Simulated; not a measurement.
A set of 12 reactions (group exchange), with CCSD(T)/CBS values in kJ/mol:

```tsv
reaction	ΔE
`NC[SiH2]O` + `CO[AsH2]` → `O[SiH2][AsH2]` + `COCN`	-13.9
`B[Si](B)(C)[SiH3]` + `C=CF` → `BC=C` + `B[Si](C)(F)[SiH3]`	-203.8
`C=C(CC)CC` + `[SiH3][SiH2]Cl` → `CC[SiH]([SiH3])Cl` + `C=CCC`	-28.9
`C=C[SiH](O)O` + `CC1CO1` → `C=CC1(C)CO1` + `O[SiH2]O`	28.2
`B/N=C\Cl` + `C/C=N/C` → `B/C=N/C` + `C/N=C/Cl`	152.9
`OB(O)BS` + `COCN` → `COBS` + `NCB(O)O`	-194.4
`BCBS` + `CNC(C)O` → `CNBS` + `BCC(C)O`	-102.4
`[F][Zn][CH2][SeH]` + `C#CF` → `FC#C[SeH]` + `[CH3][Zn][F]`	-5.6
`CC[SiH](Cl)OC` + GeH₄ → `CO[SiH](Cl)[GeH3]` + `CC`	2.8
`CBC(F)S` + `[AlH3]` → `CB[CH](F)[AlH2]` + H₂S	-41.8
`CB[CH2][AlH2]` + `C[SiH2]O` → `CBC[SiH2]O` + `[CH3][AlH2]`	18.2
`CCCCC(C)C` + `C=CC` → `C=CCCCC` + `CC(C)C`	0.2
```

Gas-phase electronic energies from the program, PBE0-D4/def2-TZVP geometries. CBS: MP2 limit from def2 TZ/QZ plus the TZ coupled-cluster correction, frozen cores. This one scheme is used for every species. Double bonds are as drawn, so ΔE can hold a change between cis and trans. DFT in def2-TZVPP. B3LYP here is the variant with VWN-RPA as its local correlation; programs differ in this. For As, Ge, Se outer-core shells are correlated without core-valence functions, which leaves a few kJ/mol of doubt a bond. Scalar relativity is left out up to krypton. Each species was taken in one conformer, which may not be the lowest. Close contacts that the SMILES don't draw, and that count in the energies: H···B 1.31 Å in `B[Si](B)(C)[SiH3]`; S···B 2.17 Å in `CBC(F)S`.

(1) Give the mean, mean absolute and largest difference (level minus CCSD(T)/CBS, kJ/mol) for: r2SCAN-D4, PBE0-D4, B3LYP-D4, ωB97M-V, B2PLYP, PBE, PBE0, MP2/def2-TZVPP, CCSD(T)/def2-TZVPP, HF/def2-QZVPP, MP2/def2-QZVPP, SCS-MP2/def2-QZVPP, MP2/CBS(def2), CCSD/CBS(def2). (Best estimate.)

The largest T1 diagnostic in the set is 0.016, for `[CH3][Zn][F]` (customary mark 0.02).

CCSD(T)/CBS is a level of theory with its own doubt, and the functionals carry their triple-zeta basis error, so these figures describe this set and don't rank the functionals.

## Answers

(1) The program gave:
```json
{"level": "r2SCAN-D4", "mean": "4.1", "mean absolute": "7.5", "largest": "43.2"}
{"level": "PBE0-D4", "mean": "3.9", "mean absolute": "8.0", "largest": "49.2"}
{"level": "B3LYP-D4", "mean": "0.3", "mean absolute": "3.7", "largest": "11.4"}
{"level": "ωB97M-V", "mean": "1.6", "mean absolute": "3.6", "largest": "13.6"}
{"level": "B2PLYP", "mean": "-0.6", "mean absolute": "3.7", "largest": "-10.8"}
{"level": "PBE", "mean": "6.1", "mean absolute": "12.3", "largest": "72.3"}
{"level": "PBE0", "mean": "3.3", "mean absolute": "8.1", "largest": "44.8"}
{"level": "MP2/def2-TZVPP", "mean": "1.3", "mean absolute": "4.2", "largest": "11.9"}
{"level": "CCSD(T)/def2-TZVPP", "mean": "0.6", "mean absolute": "1.6", "largest": "-3.5"}
{"level": "HF/def2-QZVPP", "mean": "-12.1", "mean absolute": "17.7", "largest": "-148.3"}
{"level": "MP2/def2-QZVPP", "mean": "0.9", "mean absolute": "3.7", "largest": "10.1"}
{"level": "SCS-MP2/def2-QZVPP", "mean": "-1.5", "mean absolute": "4.9", "largest": "-22.0"}
{"level": "MP2/CBS(def2)", "mean": "0.7", "mean absolute": "3.4", "largest": "10.0"}
{"level": "CCSD/CBS(def2)", "mean": "-2.4", "mean absolute": "3.0", "largest": "-24.2"}
```

Wall-clock times of runs on species here (3 to 23 atoms): PBE0-D4/def2-TZVPP single point (47 runs), 0.25 to 38 s each on 2 to 4 threads, plus one NVIDIA H100 GPU for 5 of the runs; r2SCAN-D4/def2-TZVPP single point (47 runs), 0.45 to 30 s each on 2 to 4 threads, plus one NVIDIA H100 GPU for 5 of the runs; wB97M-V/def2-TZVPP single point (47 runs), 0.7 to 45 s each on 2 to 4 threads, plus one NVIDIA H100 GPU for 5 of the runs; MP2/def2-QZVPP single point (37 runs), 4 to 55 s each on 2 to 4 threads, plus one NVIDIA H100 GPU for 6 of the runs; CCSD(T)/def2-QZVPP single point (8 runs), 4.9 s to 6.2 min each on 2 threads, plus one NVIDIA H100 GPU for 3 of the runs; PBE0-D4/def2-TZVP vibrational analysis (33 runs), 2.9 s to 5.5 min each on 2 to 4 threads. They ran on various AMD EPYC, Arm Neoverse and Intel Xeon processors (where recorded). Some hosts and some GPUs were shared, and the program was a development build.
